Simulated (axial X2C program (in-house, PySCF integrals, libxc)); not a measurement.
Spin–orbit effects down a group: molecules with F, PBE0

All values come from calculations with an in-house all-electron X2C program for linear molecules (integrals from PySCF), spin-free (one-electron X2C) or two-component (2c: spin–orbit coupling with atomic mean-field Coulomb and Gaunt terms, which also bring small scalar terms), in Dyall basis sets with cores contracted in-house; open shells are unrestricted.

Basis sets: Au dyall-cv3z, Cu dyall-v3z, F dyall-av3z, F dyall-v3z, Rg dyall-cv3z.

```csv
molecule,spin-free state,Re (Å),ωe (cm⁻¹),De (eV),2c state,Re 2c (Å),ωe 2c (cm⁻¹),De 2c (eV)
CuF,"M_S = 0, Λ = 0",1.741,624.6,4.03,Ω = 0,1.742,624.3,4.03
AuF,"M_S = 0, Λ = 0",1.928,549.6,2.88,Ω = 0,1.921,556.9,2.93
RgF,"M_S = 0, Λ = 0",1.876,725.7,2.32,Ω = 0,1.896,663.3,2.31
```

Each entry is the lowest single determinant of a limited PBE0 search at one distance. De goes to single-determinant-based atoms at the same level (for ions the charge split of lowest energy) and is withheld (n/a) where an atom does not fit its ground term or J level. Main or longest-lived isotopes. Some light 2c atoms are not at their ground J level, so De misses part of their lowering (0.04 eV or less). The functionals have no current term, which raises determinants with orbital currents.

Cost: 6 timed runs behind this (inputs of 2 atoms) took 2.9 to 55 s of wall time each (median 9.8 s), on 1 to 2 threads of Intel Xeon at 2.3 GHz or Intel Xeon at 2.5 GHz (Skylake/Cascade Lake), where recorded. Some hosts were shared with other jobs, which can slow a run.
